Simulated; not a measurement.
Species: Rn4+. Configuration: [Hg] 6p2.

Calculated with a radial shooting solver on a logarithmic mesh with Libxc functionals: non-relativistic Kohn-Sham, LDA (Slater exchange, Perdew-Zunger correlation), spin-unpolarised, spherical densities, point nucleus; relativity is left out, which matters for an element this heavy.

Energy parts (hartree):
| part | energy |
|---|---|
| total | -21857.6021 |
| kinetic | 21851.0970 |
| electron-nucleus | -51828.8003 |
| Hartree | 8500.5560 |
| exchange-correlation | -380.4548 |

Orbitals (lengths in bohr, moments of r in powers of bohr; <r^-3> diverges for s and p1/2):
1s: occ. 2; eigenvalue (hartree) -3206.355
2s: occ. 2; eigenvalue (hartree) -548.1671
2p: occ. 6; eigenvalue (hartree) -529.1235; <r^-3> 22760
3s: occ. 2; eigenvalue (hartree) -134.9539
3p: occ. 6; eigenvalue (hartree) -125.7580; <r^-3> 5066
3d: occ. 10; eigenvalue (hartree) -108.5304; <r^-3> 913.9
4s: occ. 2; eigenvalue (hartree) -32.81080
4p: occ. 6; eigenvalue (hartree) -28.68895; <r^-3> 1256
4d: occ. 10; eigenvalue (hartree) -21.02979; <r^-3> 204.8
4f: occ. 14; eigenvalue (hartree) -10.53285; <r^-3> 49.52
5s: occ. 2; eigenvalue (hartree) -7.45263
5p: occ. 6; eigenvalue (hartree) -5.96906; <r^-3> 266.2
5d: occ. 10; eigenvalue (hartree) -3.46084; <r^-3> 33.26
6s: occ. 2; eigenvalue (hartree) -2.02888
6p: occ. 2; eigenvalue (hartree) -1.62637; <r^-3> 44.68

The highest occupied level is 6p at -44.256 eV. The electron density at the nucleus is 4.573e+05 e/bohr^3. Virial ratio -V/T = 2.00030. The density falls to 0.001 e/bohr^3 at r = 3.66 bohr. Summed over all electrons, <r^2> = 44.85 bohr^2, which gives a Langevin (diamagnetic) susceptibility term of -35.5 x 10^-6 cm^3/mol.

Cost: the run behind this took 0.12 s of wall time on one thread (processor not recorded).
